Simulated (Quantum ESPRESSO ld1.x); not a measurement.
Species: the protactinium ion Pa2+. Configuration: [Rn] 5f2 6d1.

Method: Dirac Kohn-Sham, exchange-only B88, spin-unpolarised, spherical densities, point nucleus; open shells fill j = l - 1/2 first; computed with ld1.x of Quantum ESPRESSO 7.5.

Energy parts (eV):
| part | energy |
|---|---|
| total | -742810 |
| kinetic | 906453 |
| electron-nucleus | -1913103 |
| Hartree | 276499 |
| exchange | -12658 |

Orbitals (lengths in bohr, moments of r in powers of bohr; <r^-3> diverges for s and p1/2):
orbital,occ.,eigenvalue (eV),<r^4>,<r>,<r^-3>
1s1/2,2,-112815,2.070e-07,0.01386,-
2s1/2,2,-20989.7,0.00002827,0.05744,-
2p1/2,2,-20228.3,0.00001624,0.04659,-
2p3/2,4,-16599.8,0.00003016,0.05669,33960
3s1/2,2,-5285.43,0.001007,0.1495,-
3p1/2,2,-4940.58,0.0008568,0.1406,-
3p3/2,4,-4106.97,0.001345,0.1588,8382
3d3/2,4,-3560.60,0.0008545,0.1370,1490
3d5/2,6,-3390.59,0.0009729,0.1424,1154
4s1/2,2,-1344.31,0.02060,0.3256,-
4p1/2,2,-1189.70,0.02107,0.3242,-
4p3/2,4,-973.603,0.03184,0.3606,2195
4d3/2,4,-727.268,0.03372,0.3579,364.9
4d5/2,6,-687.436,0.03783,0.3689,275.1
4f5/2,6,-363.982,0.04151,0.3597,67.24
4f7/2,8,-353.716,0.04392,0.3652,63.02
5s1/2,2,-304.440,0.3811,0.6825,-
5p1/2,2,-245.089,0.4628,0.7116,-
5p3/2,4,-194.774,0.7071,0.7911,509.0
5d3/2,4,-108.220,1.242,0.8920,69.06
5d5/2,6,-100.815,1.412,0.9206,51.34
6s1/2,2,-56.8871,9.380,1.513,-
6p1/2,2,-39.9743,15.41,1.695,-
6p3/2,4,-31.7967,25.86,1.927,79.66
7s1/2,0,-13.9475,315.2,3.651,-
5f5/2,2,-13.9449,20.24,1.549,4.944
6d3/2,1,-13.3976,133.9,2.811,5.760
5f7/2,0,-13.2376,23.34,1.597,4.480
6d5/2,0,-12.7925,155.9,2.923,4.169
7p1/2,0,-10.3660,632.2,4.334,-
7p3/2,0,-9.2081,948.5,4.814,11.82
7d3/2,0,-5.3641,4252,7.000,1.102
7d5/2,0,-5.2448,4632,7.155,0.8448
6f5/2,0,-4.2518,4986,7.176,0.1776
6f7/2,0,-4.2254,5143,7.236,0.1782

The highest occupied level is 6d3/2 at -13.398 eV. The configuration is held as typed, so some empty levels lie below it. For comparison, the ionisation energy in NIST's Atomic Spectra Database is 18.6 eV (semi-empirical). In exact Kohn-Sham theory the highest level is minus the ionisation energy, but local and semilocal functionals leave it too shallow, through self-interaction and a potential that decays too fast; potentials with the right tail come closer. Summed over all electrons, <r^2> = 62.91 bohr^2, which gives a Langevin (diamagnetic) susceptibility term of -49.8 x 10^-6 cm^3/mol.

Beside tabulated values, note that spin-unpolarised runs miss the spin-polarisation part of the exchange energy of open shells.

Time and hardware: the run behind this took 1.1 s on one thread (processor not recorded).
